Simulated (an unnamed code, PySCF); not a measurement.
B(F)(Cl)2(NH3) (BCl₂FH₃N), SMILES FB(Cl)Cl.N (of its parts, which are bonded in the computed structure), neutral, multiplicity 1.

Geometry: B3LYP-D3(BJ)/def2-SVP. The structure was generated by enumeration; whether it is a known compound was not checked.

Vertical ionisation energy (IE) and electron affinity (EA) in eV. Rows of orbital energies are one-electron estimates. Where ΔSCF, EOM or ADC give a negative EA the extra electron is unbound and the value depends on the basis.

```
level                                                                        IE     EA
------------------------------------------------------------------------  -----  -----
−ε(HOMO), −ε(LUMO), CAM-B3LYP/def2-TZVP (PySCF)                            9.54  -0.44
−ε(HOMO), −ε(LUMO), PBE/def2-TZVP (PySCF)                                  6.73   1.13
ΔSCF, CAM-B3LYP/def2-SVPD (unnamed code), final states of multiplicity 2 and 2  10.76  -0.64
ΔSCF, PBE/def2-SVPD (unnamed code), final states of multiplicity 2 and 2            …      …
```

What belongs in the gaps? (An estimate is asked for; the answer gives what the named calculation found.)


- ΔSCF, PBE/def2-SVPD (unnamed code), final states of multiplicity 2 and 2, IE: 10.15
- ΔSCF, PBE/def2-SVPD (unnamed code), final states of multiplicity 2 and 2, EA: -0.46

What vertical singlet–triplet gap does ΔSCF give with CAM-B3LYP/def2-SVPD (unnamed code) and with PBE/def2-SVPD (unnamed code)? (The exact figures need the calculation; the answer reports its results.)

7.38 and 6.57 eV (triplet above singlet where positive).
